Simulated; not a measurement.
Reactions of C₂H₅ClSn (`C=[CH][SnH2][Cl]`).

Computed with an electronic-structure code on PBE0-D4/def2-TZVP structures; ΔE is electronic, products minus reactants. CCSD(T)/CBS adds triple-zeta CCSD(T) − MP2 to the extrapolated MP2 energy (def2 sets, frozen cores). This one scheme is used for every species, atoms too. DFT in def2-TZVPP. B3LYP here is the variant with VWN-RPA as its local correlation; programs differ in this. Open shells (•) are unrestricted, without spin–orbit coupling. def2 core potentials past Kr. Bonds to Br, I, Se, Sn are less sure, by a few kJ/mol each and by 10 to 20 or more in all where they break to atoms, as the def2 sets lack core-valence functions. Scalar relativity is left out up to krypton. Each species was taken in one conformer, which may not be the lowest.

| reaction | MP2/CBS(def2) (kJ/mol) | B3LYP-D4 (kJ/mol) |
| --- | --- | --- |
| `C=[CH][SnH2][Cl]` + H₂O → `[OH][SnH2][Cl]` + ethylene | -30 | -40 |
| `C=[CH][SnH2][Cl]` + HI → `C=CI` + `[Cl][SnH3]` | 32 | 28 |
| `C=[CH][SnH2][Cl]` + `C[SeH]` → `C[Se][SnH2][Cl]` + ethylene | -101 | -99 |
| `C=[CH][SnH2][Cl]` + HBr → `[Cl][SnH2][Br]` + ethylene | -118 | -120 |
| `C=[CH][SnH2][Cl]` + `O[Si](O)(O)S` → `C=CS[Si](O)(O)O` + `[Cl][SnH3]` | 36 | 22 |
| `C=[CH][SnH2][Cl]` + H₂ → `[Cl][SnH3]` + ethylene | -17 | -34 |
| `C=[CH][SnH2][Cl]` + `[SiH3]`• → `C=[CH][SnH][Cl]`• + SiH₄ | -69 | -88 |
| `C=[CH][SnH2][Cl]` + H• → `C=[CH][SnH][Cl]`• + H₂ | -113 | -150 |

Q: Give the CCSD(T)/CBS values in the same order. (Best estimate.)

A: The calculation gave: -33, 33, -97, -116, 35, -27, -75, -129 kJ/mol.

Largest T1 diagnostic: 0.019, for `C=[CH][SnH][Cl]`•.

Wall-clock times of runs on species here (2 to 13 atoms): PBE0-D4/def2-TZVPP single point (17 runs), 0.05 to 6 s each on 2 to 4 threads, plus one NVIDIA H100 GPU for one of the runs; PBE0-D4/def2-TZVP vibrational analysis (16 runs), 0.15 s to 3.1 min each on 2 to 4 threads. They ran on various AMD EPYC, Arm Neoverse and Intel Xeon processors (where recorded). Some hosts and some GPUs were shared, so the times are rough. The program was a development build.
